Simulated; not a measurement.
Numerical settings for the actinium ion Ac2+, [Rn] 7s1. Method: Dirac Kohn-Sham, BLYP, spin-unpolarised, spherical densities, finite nucleus; Fermi nuclear charge, rms radius 5.6697 fm; computed with a radial shooting solver on a logarithmic mesh with Libxc functionals. The defaults (mesh step 0.008 in ln r, mesh end at 40 bohr or more with all orbitals vanishing there, Anderson mixing 0.5 over 9 steps, residual threshold near 1e-9 with the energy settled to 1e-9 hartree or 1e-11 of itself, here a cap of 59 iterations) give E = -25774.078 hartree and 7s1/2 at -14.662 eV in 15 iterations. Times are rough (one thread of a shared host). Changes against that run (0 stands for a change within the tolerance of the run):

| setting | iterations | converged | E (mhartree) | e(7s1/2) (meV) | CPU (s) |
|---|---|---|---|---|---|
| mesh step in ln r 0.05 | 15 | yes | +0.378 | +0.0161 | 0.05 |
| mesh step in ln r 0.08 | 4 | no | diverged | - | 0.03 |
| mesh step in ln r 0.003 | 16 | yes | 0 | 0 | 0.51 |
| mesh end (bohr) 8 | 15 | yes | +2.33 | +112 | 0.18 |
| mesh end (bohr) 3 | 14 | level above zero | +3.08e+03 | +5.28e+04 | 0.15 |
| residual threshold 1e-13 | 48 | yes | 0 | 0 | 0.36 |
| residual threshold 0.01 | 9 | yes | 0 | +0.593 | 0.14 |
| mixing 0.2 | 19 | yes | 0 | 0 | 0.23 |
| linear mixing, mixing 0.8 | 41 | yes | 0 | 0 | 0.44 |
| linear mixing, mixing 0.05 | 59 | no | +1.57 | -224 | 0.67 |
| mixing history 2 | 20 | yes | 0 | 0 | 0.22 |
| iteration cap 8 | 8 | no | 0 | +0.593 | 0.11 |

Settled on a wrong energy, with an occupied level pushed above zero by the early mesh end: mesh end (bohr) 3 (+3.08 hartree). Apart from these: settings that end as converged yet miss the energy by more than 1 mhartree: mesh end (bohr) 8 (+0.00233 hartree). A mesh that ends early acts as a hard wall.

Hardware for the timed runs behind this: one thread of Arm Neoverse V1. The machines were shared with other jobs.
